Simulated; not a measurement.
Someone proposes this structure and relaxes it. PbCl4, start shape: trigonal monopyramidal.

```xyz
5

Pb     0.0000     0.0000    -0.4824
Cl     0.0000     0.0000     1.9296
Cl     2.4121     0.0000    -0.4824
Cl    -1.2060     2.0889    -0.4824
Cl    -1.2060    -2.0889    -0.4824
```
Charge 0, spin multiplicity 1.

The numbers are results of B3LYP (VWN5)-D3(BJ)/def2-TZVP with def2 ECPs, restricted, not measurements.

After 5 energy evaluations the energy has fallen by 20.3 kcal/mol and the intended bonds are there, in a shape that is tetrahedral. The end point (Td): minimum.

Final geometry:
Distances (Å): Pb1–Cl2 2.407, Pb1–Cl3 2.407, Pb1–Cl4 2.406, Pb1–Cl5 2.406; angles (°): Cl2–Pb1–Cl3 109.4, Cl2–Pb1–Cl4 109.5, Cl2–Pb1–Cl5 109.5, Cl3–Pb1–Cl4 109.5, Cl3–Pb1–Cl5 109.5, Cl4–Pb1–Cl5 109.5.

Spin–orbit coupling is left out, which matters for heavy atoms. Bonds are judged by distance (1.2 times the sum of covalent radii, 1.32 for bridging hydrogen, 1.5 where pieces are held stiffly; atoms across a flat four-ring of two O, N, S or halogen bridges, and doubly bridged s-block atoms, are not joined).
